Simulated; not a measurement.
Coupled-cluster diagnostics for Si₂C₄⁺.

Geometry of the doublet (PBE-D4/def2-SVP):

```xyz
6

Si   -3.5908    0.1245   -0.9725
Si    3.5928   -0.1278    0.9647
C    -1.8686    0.0663   -0.5034
C     1.8679   -0.0651    0.5062
C    -0.6416    0.0236   -0.1708
C     0.6403   -0.0214    0.1758
```

Correlated methods freeze 14 core orbitals. The structure comes from a short search, and lower isomers may exist.

Estimate the CCSD(T) correlation energy, the shares of MP2 and (T), T1 and the reference's ⟨S²⟩ for: charge 1, doublet, own geometry in def2-TZVPP; and the rough time on 4 threads of Arm Neoverse V2 on a shared host.


```
                          state       basis  correlation (eV)  MP2 share (%)  (T) share (%)     T1  ⟨S²⟩ (pure)  wall time                      remarks
charge 1, doublet, own geometry  def2-TZVPP           -21.433           83.4            6.8  0.079  1.77 (0.75)    3.8 min  large T1, spin-contaminated
```
Customary marks for T1 are 0.02 (closed shells), 0.045 (open shells) and about 0.05 (3d metals). T1 exceeds 0.02 in 1 of 1 rows and 0.045 in 1; the higher it lies, the less the single-reference result can be trusted.
